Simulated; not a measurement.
Reaction (formal exchange of groups at the In–S bond): `[NH2][In]([NH2])[SH]` + `CCCF` → `[NH2][InH][NH2]` + `FCCCS`

Calculated with an electronic-structure code (gas phase, PBE0-D4/def2-TZVP geometries, no zero-point term in ΔE). CCSD(T)/CBS adds triple-zeta CCSD(T) − MP2 to the extrapolated MP2 energy (def2 sets, frozen cores). Functionals use def2-TZVPP. B3LYP here is the variant with VWN-RPA as its local correlation; programs differ in this. def2 core potentials past Kr. For In outer-core shells are correlated without core-valence functions, which leaves a few kJ/mol of doubt a bond. Each species was taken in one conformer, which may not be the lowest.

`[NH2][In]([NH2])[SH]`:

Z-matrix (Å, degrees):
```
N
In 1 2.022
H 1 1.011 2 116.0
H 1 1.010 2 116.2 3 -129.4
N 2 2.019 1 120.8 3 -25.4
S 2 2.384 1 120.5 3 154.7
H 5 1.010 2 116.3 1 -156.4
H 5 1.010 2 116.4 1 -26.3
H 6 1.343 2 93.5 1 -1.8
```

`CCCF`:

Cartesian coordinates in Å:
```
C -0.666 -0.934 -0.585
C 0.577 -0.214 -0.092
C 0.273 1.097 0.586
F -0.500 0.887 1.719
H -1.347 -1.144 0.242
H -0.411 -1.883 -1.060
H -1.207 -0.329 -1.318
H 1.133 -0.848 0.606
H 1.253 -0.002 -0.928
H -0.293 1.764 -0.074
H 1.188 1.605 0.904
```

`[NH2][InH][NH2]`:

```xyz
8

N    -0.161   -1.498    0.822
In    0.762    0.079   -0.034
N    -0.536    1.426   -0.791
H    -1.124   -1.690    0.593
H     0.338   -2.366    0.938
H     2.454    0.255   -0.109
H    -0.238    2.377   -0.942
H    -1.495    1.418   -0.476
```

`FCCCS`:

Cartesian coordinates in Å:
```
F -1.192 -1.865 0.012
C -0.092 -1.291 0.633
C 0.571 -0.317 -0.306
C -0.319 0.849 -0.705
S -0.790 1.947 0.659
H -0.448 -0.789 1.537
H 0.591 -2.099 0.909
H 1.486 0.052 0.171
H 0.878 -0.853 -1.211
H 0.146 1.442 -1.493
H -1.267 0.478 -1.099
H 0.436 2.445 0.892
```

```csv
level,ΔE (kJ/mol)
LDA (SPW92),120.0
BLYP-D4,131.6
B97M-V,132.8
ωB97M-V,131.6
B3LYP,138.6
CCSD/def2-SVP,137.1
HF/def2-QZVPP,144.7
MP2/CBS(def2),142.2
```

Question: What does CCSD(T)/CBS give? (Estimate.)

Answer: Computed: +138.3 kJ/mol. The listed levels differ from it by -18.3, -6.7, -5.5, -6.7, 0.3, -1.2, 6.4, 3.9 kJ/mol.

Largest T1 diagnostic among the species: 0.015.

The D4 term adds −4.0 kJ/mol with B3LYP and −1.9 kJ/mol with PBE0; it sums over pairs of atoms, weighted by their polarisabilities, and B3LYP, whose exchange is more repulsive, gets the larger term. Leaving LDA and LC-ωPBE aside and taking each functional with its dispersion term where it has one, the values, not all of them listed here, spread over 11.7 kJ/mol, from revPBE-D4 to B2PLYP. LDA lies −14.0 kJ/mol from PBE without D4.

CCSD(T)/CBS has its own doubt, a few kJ/mol and more with outer-core shells, so smaller differences from it don't rank the levels.

Wall times of runs on species here (8 to 12 atoms): BLYP-D4/def2-TZVPP single point (4 runs), 1 to 2.4 s each; PBE-D4/def2-TZVPP single point (4 runs), 1.5 to 1.9 s each; LC-wPBE/def2-TZVPP single point (4 runs), 1.4 to 2.8 s each; wB97M-V/def2-TZVPP single point (4 runs), 4.4 to 7 s each; PBE0-D4/def2-TZVP relaxation (4 runs), 10 to 22 s each; PBE0-D4/def2-TZVP vibrational analysis (4 runs), 51 s to 2.9 min each. They ran on 2 to 4 threads of Intel Xeon Platinum 8175M or Intel Xeon Platinum 8488C (where recorded). Some hosts were shared, so the times are rough. The program was a development build.
